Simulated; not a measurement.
CH9BSi3, SMILES `[SiH3]B1C[SiH]1[SiH3]`. Charge 0, multiplicity 1. Geometry: relaxed with PBE0-D4/def2-TZVP.

```xyz
14

Si   -2.624    1.206   -0.447
B    -0.758    0.669   -0.029
C     0.094    0.550    1.186
Si    0.297   -0.925   -0.203
Si    2.595   -1.142   -0.458
H    -3.314    1.914    0.669
H    -2.591    2.123   -1.621
H    -3.442    0.020   -0.824
H    -0.304    0.636    2.196
H     1.177    0.696    1.182
H    -0.421   -2.227   -0.095
H     3.183   -2.043    0.569
H     3.196    0.212   -0.321
H     2.913   -1.690   -1.804
```

Question: What is the dipole moment at ωB97M-V/def2-TZVPP? (An estimate is asked.)

Answer: The calculation gave: 1.50 D, with components (1.30, -0.57, 0.49) D in this frame, pointing from negative to positive charge.

Question: And with PBE, r2SCAN, B3LYP? (Estimate.)

Answer: the program gave: PBE 1.44 D, r2SCAN 1.42 D, B3LYP 1.46 D.

Question: Give the Mulliken charges with ωB97M-V, r2SCAN, B3LYP in def2-TZVPP. (An estimate is asked.)

Answer: The calculation gave: 
```json
{"atom": "Si1", "ωB97M-V": "0.03", "r2SCAN": "0.18", "B3LYP": "0.12"}
{"atom": "B2", "ωB97M-V": "0.13", "r2SCAN": "0.10", "B3LYP": "0.19"}
{"atom": "C3", "ωB97M-V": "-0.33", "r2SCAN": "-0.27", "B3LYP": "-0.30"}
{"atom": "Si4", "ωB97M-V": "0.02", "r2SCAN": "0.08", "B3LYP": "0.04"}
{"atom": "Si5", "ωB97M-V": "0.04", "r2SCAN": "0.16", "B3LYP": "0.14"}
{"atom": "H6", "ωB97M-V": "-0.04", "r2SCAN": "-0.08", "B3LYP": "-0.08"}
{"atom": "H7", "ωB97M-V": "-0.03", "r2SCAN": "-0.07", "B3LYP": "-0.07"}
{"atom": "H8", "ωB97M-V": "-0.03", "r2SCAN": "-0.07", "B3LYP": "-0.07"}
{"atom": "H9", "ωB97M-V": "0.12", "r2SCAN": "0.08", "B3LYP": "0.11"}
{"atom": "H10", "ωB97M-V": "0.16", "r2SCAN": "0.15", "B3LYP": "0.15"}
{"atom": "H11", "ωB97M-V": "-0.02", "r2SCAN": "-0.07", "B3LYP": "-0.06"}
{"atom": "H12", "ωB97M-V": "-0.01", "r2SCAN": "-0.05", "B3LYP": "-0.05"}
{"atom": "H13", "ωB97M-V": "-0.01", "r2SCAN": "-0.06", "B3LYP": "-0.05"}
{"atom": "H14", "ωB97M-V": "-0.01", "r2SCAN": "-0.06", "B3LYP": "-0.05"}
```

B3LYP here is the variant with VWN-RPA as its local correlation; programs differ in this.

Wall-clock times of runs on this molecule (14 atoms): PBE0-D4/def2-TZVPP single point, 4.1 s; wB97M-V/def2-TZVPP single point, 16 s; PBE0-D4/def2-TZVP relaxation, 47 s. They ran on 4 threads of Arm Neoverse V2. The hosts were shared, and the program was a development build.
